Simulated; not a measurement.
Gas-phase electronic energies from the program, PBE0-D4/def2-TZVP geometries. CBS: MP2 limit from def2 TZ/QZ plus the TZ coupled-cluster correction, frozen cores. This one scheme is used for every species. Functionals use def2-TZVPP. One conformer a species, not always the lowest.

Reaction (ligand exchange at the Al–C bond): `[CH3][AlH][CH]=O` + `O[SiH3]` → `[CH3][AlH][O][SiH3]` + `C=O`

| species | r2SCAN0-D4 energy (Eh) |
| --- | --- |
| `[CH3][AlH][CH]=O` | -396.76658 |
| `O[SiH3]` | -367.11759 |
| `[CH3][AlH][O][SiH3]` | -649.48866 |
| `C=O` | -114.46812 |

(1) Work out ΔE.

Largest T1 diagnostic among the species: 0.015.

## Answers

(1) ΔE = (-649.48866) + (-114.46812) − (-396.76658) − (-367.11759) = -0.07261 Eh = -45.6 kcal/mol. CCSD(T)/CBS gives -44.6 kcal/mol.

From BLYP to BHLYP (50 % exact exchange), in def2-TZVPP and without D4, ΔE moves by −3.7 kcal/mol. In def2-TZVPP, CCSD(T) changes the Hartree–Fock value by +3.6 kcal/mol (the triples alone add +0.7 kcal/mol) and MP2 changes it by +2.4 kcal/mol. Leaving LDA and LC-ωPBE aside and taking each functional with its dispersion term where it has one, the values, not all of them listed here, spread over 6.3 kcal/mol, from BHLYP-D4 to revPBE-D4.

Wall-clock times of runs on species here (4 to 11 atoms): revPBE-D4/def2-TZVPP single point (4 runs), 0.35 to 4.3 s each; PBE0-D4/def2-TZVP vibrational analysis (4 runs), 4 s to 3.6 min each. They ran on 2 threads of Arm Neoverse V1 (where recorded). Some hosts were shared with other jobs. The program was a development build.
